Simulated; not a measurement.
Values are calculated unless marked as measured or tabulated.
Am, 95 electrons, occupied as [Rn] 5f7 7s2 (the NIST ground configuration).

Code: a radial shooting solver on a logarithmic mesh with Libxc functionals. Model: non-relativistic Kohn-Sham, exchange-only LDA, spin-polarised, spherical densities, point nucleus; open shells are filled with parallel spins first (spin-orbit coupling, left out, can overturn this in heavy ions); relativity is left out, which matters for an element this heavy.

Energy parts (hartree):
| part | energy |
|---|---|
| total | -27679.8723 |
| kinetic | 27679.8723 |
| electron-nucleus | -65704.8998 |
| Hartree | 10783.7850 |
| exchange | -438.6299 |

Orbitals (lengths in bohr, moments of r in powers of bohr; <r^-3> diverges for s and p1/2):
orbital,occ.,eigenvalue (hartree),<r^-3>
1s up,1,-3943.749,-
1s down,1,-3943.749,-
2s up,1,-688.3455,-
2s down,1,-688.3415,-
2p up,3,-666.8643,31090
2p down,3,-666.8620,31090
3s up,1,-175.1091,-
3s down,1,-175.0712,-
3p up,3,-164.4915,7086
3p down,3,-164.4563,7087
3d up,5,-144.5891,1294
3d down,5,-144.5621,1295
4s up,1,-44.69036,-
4s down,1,-44.66871,-
4p up,3,-39.73411,1856
4p down,3,-39.71159,1857
4d up,5,-30.46019,312.8
4d down,5,-30.43513,312.9
4f up,7,-17.55812,81.96
4f down,7,-17.52392,81.98
5s up,1,-9.65891,-
5s down,1,-9.51346,-
5p up,3,-7.70301,455.2
5p down,3,-7.55088,459.8
5d up,5,-4.26418,64.07
5d down,5,-4.09915,64.83
5f up,7,-0.35808,8.575
5f down,0,-0.19661,8.250
6s up,1,-1.32470,-
6s down,1,-1.20268,-
6p up,3,-0.78759,68.99
6p down,3,-0.68966,62.47
7s up,1,-0.09930,-
7s down,1,-0.09076,-

The highest occupied level is 7s down at -2.470 eV. The configuration is held as typed, so some empty levels lie below it. The spin density at the nucleus is 0.609 e/bohr^3 (1s 0.004, 2s -0.493, 3s -0.776, 4s -0.332, 5s -4.554, 6s 5.838, 7s 0.921). The electron density at the nucleus is 6.187e+05 e/bohr^3. Summed over all electrons, <r^2> = 113.5 bohr^2, which gives a Langevin (diamagnetic) susceptibility term of -89.9 x 10^-6 cm^3/mol. The density falls to 0.001 e/bohr^3 at r = 5.49 bohr. Spin moment in Bohr magnetons: 7.

Cost: the run behind this took 0.27 s on one thread (processor not recorded).
